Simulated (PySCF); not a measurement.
**NMR parameters of WS(OMe)4**

WS(OMe)4, C4H12O4SW, point group C1.

Geometry (Å), atoms numbered from 1 in this order:
```xyz
22

W    -0.1173   -0.1123    0.8603
S    -0.3665   -0.3379    2.9709
O     1.7457   -0.2547    0.6362
C     2.6989    0.2530   -0.2370
H     2.6448   -0.2366   -1.2262
H     3.7046    0.0808    0.1796
H     2.5419    1.3385   -0.3679
O     0.1700    1.7227    0.4219
C    -0.6515    2.8488    0.4230
H    -1.7048    2.5731    0.2357
H    -0.3193    3.5529   -0.3575
H    -0.5993    3.3571    1.4015
O    -1.8832    0.1271    0.2557
C    -2.5694   -0.0948   -0.9313
H    -2.2372    0.5940   -1.7294
H    -3.6476    0.0600   -0.7653
H    -2.4018   -1.1334   -1.2685
O    -0.2446   -1.8072   -0.0033
C     0.5975   -2.9130   -0.0961
H     1.6552   -2.6188    0.0256
H     0.4691   -3.3995   -1.0772
H     0.3505   -3.6449    0.6925
```

GIAO calculations in PySCF 2.14 on the PBE0-D3(BJ)/def2-SVP structure: isolated species, scalar relativity only through the core potential, equivalent atoms averaged; basis pcSseg-1 (def2-TZVP on W).

**Question.** Give the isotropic shieldings (ppm) with PBE0, wB97X-D.

**Answer.** 
```tsv
atoms	environment	PBE0	wB97X-D
S2	sulfur bonded to W	-263	-307
O3/O8/O13/O18	oxygen bonded to C, W	68.8	84.1
C4/C9/C14/C19	carbon bonded to O, 3 H	118.8	120.0
H5/H6/H7/H10/H11/H12/H15/H16/H17/H20/H21/H22	hydrogen on a carbon bonded to O	27.12	27.30
HOMO–LUMO gap (eV)	–	5.00	8.55
```

**Question.** And the chemical shifts, against references computed in the same way?

**Answer.** 
```
                                       atoms  nucleus, reference   PBE0  wB97X-D
                                          S2            ³³S, CS2    758      801
                               O3/O8/O13/O18            ¹⁷O, H2O  265.7    249.1
                               C4/C9/C14/C19            ¹³C, TMS   65.6     64.5
H5/H6/H7/H10/H11/H12/H15/H16/H17/H20/H21/H22             ¹H, TMS   4.14     4.08
```

**Question.** Which part of the shielding of S2 depends on the functional?

**Answer.** Diamagnetic: PBE0 1061, wB97X-D 1062 ppm; paramagnetic: PBE0 -1324, wB97X-D -1369 ppm. The diamagnetic part, set mainly by inner electrons, hardly moves; the paramagnetic part goes with low-lying magnetically allowed excitations and carries the spread.

W is described by an effective core potential, so it has no shielding of its own here; spin–orbit effects on the atoms bonded to it, which can be large, are absent, and the values of these neighbours are rough. The averaged O atoms aren't alike in the static structure (σ from 48 to 89 ppm); the average presumes fast exchange among these sites. Unscaled 17O shifts of doubly bonded oxygen tend to come out too high, by tens of ppm or more. Experimental scales use liquid or dissolved standards, which lie at an offset from isolated H2O (liquid H2O: subtract about 36 ppm).

Wall time of the runs with 22 atoms in the input: wB97X-D/pcSseg-1 W:def2-TZVP NMR shielding, 98 s; PBE0/pcSseg-1 W:def2-TZVP NMR shielding, 1.7 min. They ran on one thread of Arm Neoverse V1. The times give a sense of scale, and aren't a controlled comparison. The hosts were shared with other jobs, which can slow a run.
